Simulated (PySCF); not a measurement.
**Computed structure and properties of [Nd(mal)]+**

System: [Nd(mal)]+ (singlet in the valence; each metal's 4f electrons, 4 of them, lie in its core potential, out of spins and levels); start: template (C2v). Method: PySCF 2.14.0, RKS PBE0, Nd lcecp-0-SVP with ECP50, O def2-SVP, C def2-SVP, H def2-SVP; non-relativistic Hamiltonian with scalar-relativistic core potentials where named; density fitting; no spin-orbit coupling.

Input of the relaxation:

```python
mol = gto.M(atom='''
Nd     0.00000     0.00000    -1.04520
O      1.40000    -0.00000     1.24300
O     -1.40000     0.00000     1.24300
C      1.24000    -0.00000     2.50300
C     -1.24000     0.00000     2.50300
C      0.00000     0.00000     3.16300
H      2.17000    -0.00000     3.10300
H     -2.17000     0.00000     3.10300
H      0.00000     0.00000     4.24300''',
    basis={'Nd': 'lcecp-0-SVP', 'O': 'def2-SVP', 'C': 'def2-SVP', 'H': 'def2-SVP'},
    ecp={'Nd': 'lcecp-0-SVP'},
    charge=1, spin=0)
mf = dft.RKS(mol, xc='PBE0')
mf.grids.atom_grid = (50, 194)  # f atoms: unpruned, at least (60, 302)
mf = mf.density_fit()  # fitting sets: Nd AutoAux, O def2-universal-JKFIT, C def2-universal-JKFIT, H def2-universal-JKFIT
mf.conv_tol = 1e-08; mf.max_cycle = 55
mf.kernel(dm0)  # dm0: converged density of the start geometry
# quasi-Newton relaxation in Cartesian coordinates to a largest gradient under 0.00045 Eh/bohr, steps kept in the point group
```

Run from Python with OMP_NUM_THREADS=2; the lines above give its settings. Where DIIS fails, smearing, a level shift and second-order steps follow.
It took 29 s on 2 threads of Arm Neoverse V2 (shared host), from the converged density of the start.

Course of the relaxation:

```csv
step,energy above end (eV),largest force component within the symmetry (eV/Å)
0,1.0097,3.544
1,0.5987,3.086
2,0.0155,0.320
3,0.0018,0.247
4,0.0002,0.048
5,0.0000,0.020
6,0.0000,0.009
```

Relaxed geometry (C2v):

```xyz
9

Nd    0.0000    0.0000   -0.6546
O     1.3992    0.0000    1.1872
O    -1.3992    0.0000    1.1872
C     1.2329    0.0000    2.4480
C    -1.2329    0.0000    2.4480
C     0.0000    0.0000    3.1097
H     2.1490    0.0000    3.0665
H    -2.1490    0.0000    3.0665
H     0.0000    0.0000    4.2003
```

| contact | Å |
| --- | --- |
| Nd1–O2 (mal) | 2.313 |

On the finer grid (75, 302):

```yaml
HOMO: not given (4f levels lie in the core)
LUMO: not given (4f levels lie in the core)
Dipole_about_the_centre_of_mass: 4.12 D
Set_of_Mulliken_populations_of_Nd1_outside_the_core_potential: s 2.09, p 6.06, d 0.48, f 0.03
D3_BJ_dispersion_energy_not_in_the_energies: -0.199 eV
```

| atom | Mulliken (e) | Löwdin (e) | spin (e) |
| --- | --- | --- | --- |
| Nd1 | 1.35 | 1.18 | 0.00 |
| O2 | -0.46 | -0.26 | 0.00 |
| O3 | -0.46 | -0.26 | 0.00 |
| C4 | 0.27 | 0.18 | 0.00 |
| C5 | 0.27 | 0.18 | 0.00 |
| C6 | -0.20 | -0.17 | 0.00 |
| H7 | 0.08 | 0.05 | 0.00 |
| H8 | 0.08 | 0.05 | 0.00 |
| H9 | 0.08 | 0.06 | 0.00 |

The 4f levels lie in the core potential and are missing. Their spin isn't counted.

On the grid (50, 194), as all that follows. Harmonic modes: a minimum; lowest 120 cm⁻¹ (negative: unstable), highest 3251 cm⁻¹, zero-point energy 1.561 eV.

Taking off one mal (charge -1, singlet; the rest: singlet) in vacuum, both parts rigid, costs 13.98 eV; the small basis without counterpoise inflates it. Most of it is the attraction of opposite charges; other ways to part are cheaper, and one spin state was tried for the rest.

Rigid scan of mal along the line from its metal:

```
distance to the donors' midpoint (Å)  energy (eV)
                                1.54        0.903
                                1.64        0.368
                                1.74        0.084
                                1.84        0.000
                                1.94        0.070
                                2.04        0.253
                                2.24        0.837
                                2.54        1.945
                                2.94        3.398
                                3.44        4.842
```

One start shape was tried, so this needn't be the lowest isomer.

An lcecp potential fixes the number of 4f electrons, so in runs with it no electron can move into or out of that shell; real Nd(II) is rare or takes another configuration.
